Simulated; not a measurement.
Gas-phase electronic energies from the program, PBE0-D4/def2-TZVP geometries. CBS: MP2 limit from def2 TZ/QZ plus the TZ coupled-cluster correction, frozen cores. Functionals use def2-TZVPP. B3LYP here is the variant with VWN-RPA as its local correlation; programs differ in this. Scalar relativity is left out up to krypton.

Consider the substitution at a C–C bond: `CC1[SiH2]C1=O` + `[NH2][ZnH]` → `C[NH][ZnH]` + `O=C1C[SiH2]1`.

```tsv
level	ΔE (kJ/mol)	difference from CCSD(T)/CBS
PBE-D4	52.2	0.0
r2SCAN-D4	52.9	0.7
PBE0-D4	51.1	-1.1
B3LYP-D4	48.3	-3.9
ωB97M-V	49.0	-3.2
B2PLYP	49.0	-3.2
PBE	50.5	-1.7
r2SCAN	52.3	0.1
HF/def2-TZVPP	39.6	-12.6
SCS-MP2/def2-TZVPP	50.4	-1.8
CCSD/def2-TZVPP	47.6	-4.6
CCSD(T)/def2-TZVPP	50.0	-2.2
HF/def2-QZVPP	39.5	-12.7
MP2/def2-QZVPP	56.8	4.6
HF/CBS(def2)	39.5	-12.7
CCSD/CBS(def2)	49.8	-2.4
CCSD(T)/CBS	52.2	0
```

Largest T1 diagnostic among the species: 0.017.

In def2-TZVPP, CCSD(T) changes the Hartree–Fock value by +10.4 kJ/mol (the triples alone add +2.4 kJ/mol) and MP2 by +16.0 kJ/mol.

Wall times of runs on species here: CCSD(T)/def2-TZVPP single point (2 runs), 53 s to 2.4 min each. They ran on 2 to 4 threads of Arm Neoverse V1. Shared hosts; development build.
